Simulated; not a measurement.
AlH6N (SMILES N.[AlH3]) moved off its minimum; all values from the program, cores frozen in correlated methods.
(charge 0, multiplicity 1)
```xyz
8

Al    -0.69126    -0.14019     0.56630
H     -0.00829    -0.84360     1.70025
H     -1.01238     1.46092     0.77529
H     -1.52869    -1.04099    -0.54796
N      1.01561     0.18445    -0.80553
H      0.66994     0.61019    -1.58847
H      1.57066    -0.72814    -0.97942
H      1.73752     0.78414    -0.33153
```

Forces at HF/def2-TZVPP (eV/Å):

```tsv
atom	Fx	Fy	Fz
Al1	-0.270	0.957	-2.080
H2	0.584	-0.733	1.122
H3	-0.083	-0.621	-0.085
H4	0.159	0.444	0.621
N5	3.748	-2.662	3.939
H6	-0.426	0.819	-2.255
H7	-2.021	2.565	-0.146
H8	-1.692	-0.768	-1.116
```

Question: Give the forces (eV/Å), the total energy and the dipole at CCSD(T)/cc-pV(T+d)Z.

Answer: 
```csv
atom,Fx,Fy,Fz
Al1,-0.300,0.928,-2.007
H2,0.614,-0.724,1.105
H3,-0.046,-0.561,-0.096
H4,0.177,0.412,0.551
N5,2.996,-2.725,4.164
H6,-0.661,1.106,-2.717
H7,-1.601,1.996,-0.198
H8,-1.178,-0.431,-0.802
```
Energy -300.2715 hartree, dipole 4.77 D.
